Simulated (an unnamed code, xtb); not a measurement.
System: BN, net charge 0, triplet state. SMILES: [B]=[N]

Atoms: B1, N2. Bonds: B1-N2.

Optimised bond lengths (Å) and angles (degrees) at several levels: GFN2-xTB with xtb; HF/def2-TZVP with the unnamed code; PBE/def2-TZVP with the unnamed code; r2SCAN/def2-TZVP with the unnamed code; B3LYP-D3(BJ)/def2-TZVP with the unnamed code.

```tsv
coordinate	GFN2-xTB	HF/def2-TZVP	PBE/def2-TZVP	r2SCAN/def2-TZVP	B3LYP-D3(BJ)/def2-TZVP
B1-N2	1.268	1.288	1.333	1.321	1.318
```
